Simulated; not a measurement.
Kinetic energies: the exact non-interacting value of the Kohn-Sham orbitals and orbital-free approximations, as 100 (|E| - |E exact|)/|E exact|, negative where the magnitude is too small. Species: S+ [Ne] 3s2 3p3; Ar [Ar]; N [He] 2s2 2p3; Mc [Rn] 5f14 6d10 7s2 7p3; Fr+ [Rn]. All-electron calculation, non-relativistic Kohn-Sham, r2SCAN, spin-polarised, spherical densities, point nucleus; meta-GGA in the generalised Kohn-Sham scheme. Program: a radial shooting solver on a logarithmic mesh with Libxc functionals. Every spin shell is full or empty, so the densities are truly spherical. Functionals are evaluated on that one density, not self-consistently.

| functional | S+ | Ar | N | Mc | Fr+ |
|---|---|---|---|---|---|
| exact (hartree) | 397.245 | 526.921 | 54.4338 | 43583.2 | 22475.4 |
| Thomas-Fermi | -7.23 | -7.02 | -9.06 | -4.10 | -4.47 |
| von Weizsacker | -39.14 | -41.53 | -18.93 | -68.67 | -65.58 |
| TF + vW | +53.63 | +51.45 | +72.00 | +27.23 | +29.95 |
| TF + vW/9 | -0.47 | -0.52 | -0.06 | -0.62 | -0.65 |
| TF + vW/5 | +4.94 | +4.67 | +7.15 | +2.17 | +2.41 |
| LC94 | +0.22 | +0.19 | +0.22 | +0.04 | +0.05 |
| APBEK | +0.35 | +0.31 | +0.30 | +0.05 | +0.07 |
| revAPBEK | +0.71 | +0.65 | +0.94 | +0.16 | +0.20 |
| Perdew 92 | -0.45 | -0.51 | -0.04 | -0.61 | -0.64 |
| Thakkar | +0.01 | -0.07 | +0.31 | -0.87 | -0.78 |
| Pearson | -1.51 | -1.40 | -3.09 | -0.73 | -0.79 |
| LKT | +30.77 | +29.18 | +45.14 | +13.90 | +15.44 |
| PG1 | +24.94 | +23.54 | +38.22 | +10.80 | +12.03 |
| DePristo-Kress | +0.11 | +0.11 | -0.63 | -0.20 | -0.18 |

Run times: 5 timed runs behind this needed 0.09 to 0.32 s of wall time each (median 0.12 s), on one thread (processor not recorded).
